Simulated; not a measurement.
`BBCOC` + `SBS` → `BSBS` + `BCOC`  (cleavage of the B–B bond)

Calculated with an electronic-structure code (gas phase, PBE0-D4/def2-TZVP geometries, no zero-point term in ΔE). CBS: MP2 limit from def2 TZ/QZ plus the TZ coupled-cluster correction, frozen cores. Functionals use def2-TZVPP. One conformer a species, not always the lowest.

`BBCOC`:

```xyz
13

B     1.361    2.437   -0.003
B     0.308    1.287    0.501
C     0.046   -0.112   -0.134
O    -0.927   -0.870    0.541
C    -1.138   -2.119   -0.054
H     2.482    2.504    0.422
H     1.036    3.311   -0.758
H    -0.330    1.576    1.483
H    -0.236    0.030   -1.195
H     1.006   -0.662   -0.182
H    -1.901   -2.638    0.528
H    -1.488   -2.020   -1.092
H    -0.220   -2.725   -0.058
```

`SBS`:

```xyz
6

S     0.808    0.530    1.543
B     0.389    0.170   -0.153
S    -1.152   -0.606   -0.616
H    -0.303    0.058    2.137
H     1.197    0.478   -0.970
H    -0.939   -0.630   -1.941
```

`BSBS`:

Cartesian coordinates in Å:
```
B -0.399 -0.171 -1.888
S -0.737 0.934 -0.529
B 0.138 0.143 0.851
S 0.056 0.940 2.441
H 0.266 -1.146 -1.728
H -0.870 0.123 -2.943
H 0.740 -0.869 0.691
H 0.806 0.046 3.105
```

`BCOC`:

Cartesian coordinates in Å:
```
B 0.902 0.477 -1.730
C 0.163 -0.194 -0.549
O -0.022 0.622 0.575
C -0.695 -0.033 1.613
H 1.284 1.607 -1.681
H 1.085 -0.179 -2.714
H -0.806 -0.577 -0.931
H 0.718 -1.119 -0.286
H -1.697 -0.361 1.301
H -0.795 0.671 2.440
H -0.138 -0.915 1.961
```

```csv
species,PBE-D4 energy (Eh)
`BBCOC`,-205.66796
`SBS`,-822.74114
`BSBS`,-848.15721
`BCOC`,-180.28086
```

(1) Work out ΔE.

Largest T1 diagnostic among the species: 0.015.

## Answers

(1) ΔE = (-848.15721) + (-180.28086) − (-205.66796) − (-822.74114) = -0.02897 Eh = -76.1 kJ/mol. CCSD(T)/CBS gives -87.3 kJ/mol.

From PBE to PBE0 (25 % exact exchange), in def2-TZVPP and without D4, ΔE moves by −3.5 kJ/mol.

Wall-clock times of runs on species here (6 to 13 atoms): PBE0-D4/def2-TZVPP single point (4 runs), 2.2 to 3.2 s each on 2 to 4 threads; PBE-D4/def2-TZVPP single point (4 runs), 2.4 to 7.5 s each on 2 to 4 threads; PBE0-D4/def2-TZVP relaxation (4 runs), 16 to 45 s each on 2 to 4 threads; CCSD(T)/def2-TZVPP single point (4 runs), 14 s to 2.9 min each on 2 to 4 threads; PBE0-D4/def2-TZVP vibrational analysis (3 runs), 46 s to 2.5 min each on 2 threads. They ran on Arm Neoverse V1 or Intel Xeon Platinum 8124M (where recorded). Some hosts were shared with other jobs. The program was a development build.
